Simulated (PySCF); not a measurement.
Match the calculated data to a structure.

All candidates are CH12Si4.

| technique | computed result |
| --- | --- |
| Rotational structure | rotational constants A, B, C: 2.116, 1.085, 0.807 GHz [PBE0-D3(BJ)/def2-SVP] |
| Valence photoelectron | vertical ionisation energy: 9.51 eV [ΔSCF PBE0/def2-SVPD] |
| NMR, other nuclei | isotropic shieldings of nuclei other than C and H, by class: 416 (1 Si), 417 (1 Si), 452 (1 Si), 470 (1 Si) ppm [GIAO PBE0/pcSseg-1] |
| XPS | Si2p3/2 106.1, Si2p3/2 106.3, Si2p3/2 106.3, Si2p3/2 106.7, C1s 289.9, Si1s 1845.7, Si1s 1846.0, Si1s 1846.1, Si1s 1846.4 eV [ΔSCF SCAN, pcX-2 on the ionised atom, pcseg-1 elsewhere, spin-free X2C, 2p3/2 from a spin–orbit splitting computed afterwards within the 2p shell] |
| 13C NMR | chemical shifts (computed TMS as zero) by class: -15.6 (1 C) ppm [GIAO PBE0/pcSseg-1] |
| UV, first state | lowest singlet excitation: 6.26 eV (198 nm, f = 0.025) [TDDFT PBE0/def2-SVPD] |
| Dipole | 1.05 D [PBE0/def2-SVPD] |

Electronic properties: PySCF, gas phase, density fitting. Levels stand in brackets. Geometry: PBE0-D3(BJ)/def2-SVP, one conformer, isolated molecule. NMR values are class means; diastereotopic atoms form classes of their own.

**Question.** Which candidate is it?
A. `C[SiH2][SiH2][SiH2][SiH3]`
B. `C[SiH2][SiH]([SiH3])[SiH3]`
C. `[SiH3]C[SiH2][SiH2][SiH3]`
D. `C[Si@H]([SiH3])[SiH2][SiH3]`

**Answer.** C. It is `[SiH3]C[SiH2][SiH2][SiH3]`. Numbering: `[SiH3:1][CH2:2][SiH2:3][SiH2:4][SiH3:5]`. Its formula, CH12Si4, gives 0 degrees of unsaturation, so no ring and no π bond. The one carbon: sp3 carbon bound to silicon [C2] (-15.6 ppm). The other shieldings belong to: 416 ppm, SiH3 silicon [Si1]; 417 ppm, SiH2 silicon [Si3]; 452 ppm, SiH3 silicon [Si5]; 470 ppm, SiH2 silicon [Si4]. The core levels belong to: Si2p3/2 106.1 eV, SiH2 silicon [Si4]; Si2p3/2 106.3 eV, SiH2 silicon [Si3]; Si2p3/2 106.3 eV, SiH3 silicon [Si5]; Si2p3/2 106.7 eV, SiH3 silicon [Si1]; C1s 289.9 eV, sp3 carbon bound to silicon [C2]; Si1s 1845.7 eV, SiH2 silicon [Si4]; Si1s 1846.0 eV, SiH2 silicon [Si3]; Si1s 1846.1 eV, SiH3 silicon [Si5]; Si1s 1846.4 eV, SiH3 silicon [Si1]. S1 is mainly HOMO→LUMO (weight 0.89); the largest Löwdin shares of the orbital it empties are 0.32 on an SiH2 silicon, 0.22 on an SiH2 silicon, 0.18 on an SiH3 silicon and 0.06 on an Si–H hydrogen, of the orbital it fills 0.19 on an SiH2 silicon, 0.18 on an SiH2 silicon, 0.12 on an SiH3 silicon and 0.10 on an SiH3 silicon. The optimised geometry has point group C1 and is an asymmetric top.

The others, at the same levels:
- `C[SiH2][SiH2][SiH2][SiH3]` fails: its computed 13C shifts are -7.8 (1 C) ppm and dipole moment is 0.70 D (against 1.05 D).
- `C[SiH2][SiH]([SiH3])[SiH3]` fails: its computed 13C shifts are -8.1 (1 C) ppm, core binding energies are Si2p3/2 105.8, Si2p3/2 106.2, Si2p3/2 106.4 (×2), C1s 290.2, Si1s 1845.4, Si1s 1845.9, Si1s 1846.1 (×2) eV and rotational constant A is 1.870 GHz (against 2.116 GHz).
- `C[Si@H]([SiH3])[SiH2][SiH3]` fails: its computed 13C shifts are -8.5 (1 C) ppm, core binding energies are Si2p3/2 106.0, Si2p3/2 106.0, Si2p3/2 106.3, Si2p3/2 106.4, C1s 290.2, Si1s 1845.7, Si1s 1845.7, Si1s 1846.0, Si1s 1846.1 eV and lowest singlet excitation is 6.10 eV (203 nm, f = 0.265) (against 6.26 eV).

Each candidate is one conformer, not necessarily the lowest. The conformers computed, where there is a choice (atom-mapped SMILES and torsion angles):
- `[SiH3:1][CH2:2][SiH2:3][SiH2:4][SiH3:5]`: Si1–C2–Si3–Si4 -52°, C2–Si3–Si4–Si5 85°
- `[CH3:1][SiH2:2][SiH2:3][SiH2:4][SiH3:5]`: C1–Si2–Si3–Si4 73°, Si2–Si3–Si4–Si5 -58°
- `[CH3:1][SiH2:2][SiH:3]([SiH3:4])[SiH3:5]`: C1–Si2–Si3–Si4 -59°
- `[CH3:1][Si@H:2]([SiH3:3])[SiH2:4][SiH3:5]`: C1–Si2–Si4–Si5 -59°

Time and hardware: 12 timed runs behind this (inputs of 17 atoms) took 60 s to 9.2 min of wall time each (median 3.1 min), on one thread of Intel Xeon at 2.5 GHz. For example: PBE0/pcSseg-1 NMR shielding (4 runs), 60 to 95 s each; PBE0-D3(BJ)/def2-SVP geometry optimisation (2 runs), 2.8 to 3.3 min each; TDDFT PBE0/def2-SVPD (3 runs), 5.5 to 9.2 min each. The times give a sense of scale, and aren't a controlled comparison. The hosts were shared, so the times are rough.
